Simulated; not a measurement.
Harmonic frequencies (cm⁻¹) at PBE0-D4/def2-TZVP from the program: 65, 121, 181, 460, 488, 529, 583, 632, 648, 764, 932, 942, 946, 1937, 1960, 2229, 2235, 2244.

Q: Which molecule is it?
A. `N#CB(N)O`
B. `[AlH2][S][SiH3]`
C. `[AlH2][SiH2]S`
D. `[SiH3][AlH][SH]`

A: B.

Wall-clock times of runs on species here: PBE0-D4/def2-TZVP vibrational analysis (4 runs), 68 s to 1.7 min each. They ran on 2 threads of various Arm Neoverse and Intel Xeon processors. Shared hosts; development build.
